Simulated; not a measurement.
Reactions of C₂H₆BNS (`BN=CSC`).

Gas-phase electronic energies from the program, PBE0-D4/def2-TZVP geometries. CBS: MP2 limit from def2 TZ/QZ plus the TZ coupled-cluster correction, frozen cores. This one scheme is used for every species. DFT in def2-TZVPP. For Br, Se outer-core shells are correlated without core-valence functions, which leaves a few kJ/mol of doubt a bond. Scalar relativity is left out up to krypton. One conformer a species, not always the lowest.

```csv
reaction,CCSD(T)/CBS(def2) (kcal/mol)
`BN=CSC` + `C[SiH](O)Br` → `BO[SiH](C)Br` + `CSC=N`,-4.8
`BN=CSC` + H–F → `BN=CF` + CH₃SH,10.9
`BN=CSC` → `CB1NCS1`,-36.2
`BN=CSC` + `CN[SiH3]` → `BN(C)[SiH3]` + `CSC=N`,?
`BN=CSC` → `CNBC=S`,-6.8
`BN=CSC` + H₂O → `BN=CO` + CH₃SH,4.8
`BN=CSC` + `CBNC` → `BN(C)BC` + `CSC=N`,3.2
`BN=CSC` + `F[C@H]1[SiH2][C@@H]1F` → `B[SiH]1[C@@H](F)[C@@H]1F` + `CSC=N`,27.6
`BN=CSC` + `[SiH3]N[SiH2]Cl` → `BN([SiH3])[SiH2]Cl` + `CSC=N`,?
`BN=CSC` + `C[SeH]` → `B[Se]C` + `CSC=N`,?
```

(1) Fill in the missing values. (Estimate.)

Largest T1 diagnostic: 0.016, for `B[SiH]1[C@@H](F)[C@@H]1F`.

## Answers

(1) The calculation gave: `BN=CSC` + `CN[SiH3]` → `BN(C)[SiH3]` + `CSC=N`: -7.9 kcal/mol; `BN=CSC` + `[SiH3]N[SiH2]Cl` → `BN([SiH3])[SiH2]Cl` + `CSC=N`: -1.2 kcal/mol; `BN=CSC` + `C[SeH]` → `B[Se]C` + `CSC=N`: +3.3 kcal/mol.

Wall-clock times of runs on species here (2 to 14 atoms): PBE0-D4/def2-TZVPP single point (21 runs), 0.15 to 5.5 s each; PBE0-D4/def2-TZVP vibrational analysis (15 runs), 0.8 s to 3.8 min each. They ran on 2 to 4 threads of various AMD EPYC, Arm Neoverse and Intel Xeon processors (where recorded). Some hosts were shared, and the program was a development build.
